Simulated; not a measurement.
Reaction (formal exchange of groups at the Si–C bond): `C[SiH2][SiH2]CF` + `O=C/C=C\O` → `O[SiH2][SiH2]CF` + `C/C=C\C=O`

Calculated with an electronic-structure code (gas phase, PBE0-D4/def2-TZVP geometries, no zero-point term in ΔE). CCSD(T)/CBS is the MP2 limit (def2-TZVPP, def2-QZVPP) plus CCSD(T) − MP2 in def2-TZVPP, frozen cores. Double bonds are as drawn, so ΔE can hold a change between cis and trans. DFT in def2-TZVPP. B3LYP here is the variant with VWN-RPA as its local correlation; programs differ in this. One conformer a species, not always the lowest.

Is it downhill or uphill in electronic energy at CCSD(T)/CBS, and by how much? (Best estimate.)

The calculation gave: Downhill: ΔE = -15.5 kcal/mol.

What do these levels give: PBE-D4, PBE0-D4, ωB97X-V, ωB97M-V, B2PLYP, r2SCAN, PBE0, B3LYP, HF/def2-TZVPP, MP2/def2-TZVPP, HF/def2-QZVPP, CCSD/CBS(def2)? (Estimate.)

Computed: PBE-D4 -6.7, PBE0-D4 -9.5, ωB97X-V -12.1, ωB97M-V -12.4, B2PLYP -13.8, r2SCAN -9.2, PBE0 -10.0, B3LYP -13.2, HF/def2-TZVPP -21.8, MP2/def2-TZVPP -14.7, HF/def2-QZVPP -22.3, CCSD/CBS(def2) -17.5 kcal/mol.

Largest T1 diagnostic among the species: 0.018.

The D4 term adds +1.0 kcal/mol with B3LYP and +0.5 kcal/mol with PBE0; it sums over pairs of atoms, weighted by their polarisabilities, and B3LYP, whose exchange is more repulsive, gets the larger term. In def2-TZVPP, CCSD(T) changes the Hartree–Fock value by +7.1 kcal/mol (the triples alone add +2.0 kcal/mol) and MP2 changes it by +7.1 kcal/mol.

Wall-clock times of runs on species here (9 to 14 atoms): PBE-D4/def2-TZVPP single point (4 runs), 1.9 to 3.4 s each; wB97X-V/def2-TZVPP single point (4 runs), 4.9 to 11 s each; MP2/def2-QZVPP single point (4 runs), 17 to 39 s each; CCSD(T)/def2-TZVPP single point (4 runs), 42 s to 15 min each. They ran on 2 to 4 threads of Arm Neoverse V1 or Arm Neoverse V2 (where recorded). Some hosts were shared, and the program was a development build.
